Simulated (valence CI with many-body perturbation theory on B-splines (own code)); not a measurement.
Ds¹⁰⁵⁺ in brief

Method: valence CI with perturbative core correlation (CI+MBPT): three valence electrons over a frozen Dirac-Fock core [He], radial functions for each j: 11 s, 11 p, 10 d, 8 f, 5 g, 2 h, with the one-electron correlation potential Σ1 (screened to all orders), the two-electron term Σ2, the three-electron term Σ3, Breit, model QED; selected single and double excitations, second order for the rest, scaled by the run's own slope (own B-spline code, finite nucleus).

The last digits are not significant, and no measured levels were compared; by estimate large intervals hold to a few tenths of a per cent, small ones and those within an open d or f shell to about a per cent.

Levels are named by their leading jj configuration (3d3/2^4 stands for four electrons in 3d with j = 3/2), which in mixed levels can hold well under half, so a name can repeat and another be missing.

Rates and lifetimes use the calculated energies. Strong lines usually hold to 10 to 20 %, long lifetimes can be off by a factor of two.

Task: What is the ground level?

Result: (2s^2 2p1/2) J=1/2, composition 100 % 2s2.2p 2P°, g = 0.530.

Task: What is the ionisation energy?

Result: 50641 eV; NIST lists 50700 ± 600 eV (theoretical).

Task: Among levels below 3397.8 Ry, which E1 lines absorb most strongly from the ground level?

Result: to (2s^2 3d3/2) J=3/2 at 0.03793 nm, f = 0.393; to (2s 2p1/2 2p3/2) J=3/2 at 0.1142 nm, f = 0.384; to (2s 2p1/2 2p3/2) J=1/2 at 0.1142 nm, f = 0.198.

Task: Where does the other parity begin?

Result: At (2s 2p1/2^2) J=1/2, 37.6 Ry.

Task: How well does LS coupling describe the low levels?

Result: Among the lowest 20 levels the leading LS term, summed over configurations, holds 77 % on average. For single configurations the figures are 76 % in LS and 99 % in jj coupling. Terms mix most in the J = 1/2 level at 37.6 Ry, where the leading one holds 46 %.

Time and hardware: the run behind this needed 1.8 min (wall time) on one thread of Arm Neoverse V1. The host was shared, so the time is rough.
